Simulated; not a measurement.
The numbers below are computed, except where a source is named.
Minus the highest occupied eigenvalue as an estimate of the ionisation energy, Es40+ to Es59+. The LB94 potential has the -1/r tail that LDA and GGA lack but no energy functional. Code: a radial shooting solver on a logarithmic mesh with Libxc functionals. Model: Dirac Kohn-Sham, LB94 model potential, spin-unpolarised, spherical densities, finite nucleus; open shells fill j = l - 1/2 first; Fermi nuclear charge, rms radius 5.85 fm (estimated from 0.836 A^(1/3) + 0.57 fm).

species   configuration   HOMO  -e(HOMO) (eV)  <r> (bohr)  IE, NIST (eV)    kind
Es40+    [Kr] 4d10 4f13  4f7/2         1890.8       0.296           1780  theory
Es41+    [Kr] 4d10 4f12  4f7/2         1965.1       0.294           1870  theory
Es42+    [Kr] 4d10 4f11  4f7/2         2040.5       0.291           1950  theory
Es43+    [Kr] 4d10 4f10  4f7/2         2117.0       0.288           2040  theory
Es44+     [Kr] 4d10 4f9  4f7/2         2194.5       0.286           2130  theory
Es45+     [Kr] 4d10 4f8  4f7/2         2273.0       0.283           2220  theory
Es46+     [Kr] 4d10 4f7  4f7/2         2352.6       0.281           2300  theory
Es47+     [Kr] 4d10 4f6  4f5/2         2456.0       0.274           2410  theory
Es48+     [Kr] 4d10 4f5  4f5/2         2538.5       0.272           2490  theory
Es49+     [Kr] 4d10 4f4  4f5/2         2622.2       0.270           2580  theory
Es50+     [Kr] 4d10 4f3  4f5/2         2706.8       0.267           2680  theory
Es51+     [Kr] 4d10 4f2  4f5/2         2792.5       0.265           2760  theory
Es52+     [Kr] 4d10 4f1  4f5/2         2879.2       0.263           2850  theory
Es53+         [Kr] 4d10  4d5/2         3289.0       0.290           3294  theory
Es54+          [Kr] 4d9  4d5/2         3368.9       0.288           3370  theory
Es55+          [Kr] 4d8  4d5/2         3449.4       0.287           3449  theory
Es56+          [Kr] 4d7  4d5/2         3530.5       0.285           3535  theory
Es57+          [Kr] 4d6  4d5/2         3612.3       0.284           3616  theory
Es58+          [Kr] 4d5  4d5/2         3694.7       0.282           3694  theory
Es59+          [Kr] 4d4  4d3/2         3865.7       0.273           3866  theory

Reference values: NIST Atomic Spectra Database (exp. = measured, semi-emp. = semi-empirical, theory = theoretical value adopted there). Spin polarisation and multiplet splitting are left out.

Beside tabulated values, note that spin-unpolarised runs miss the spin-polarisation part of the exchange energy of open shells.

Cost: 20 timed runs behind this took 0.13 to 0.16 s of wall time each (median 0.15 s), on one thread (processor not recorded).
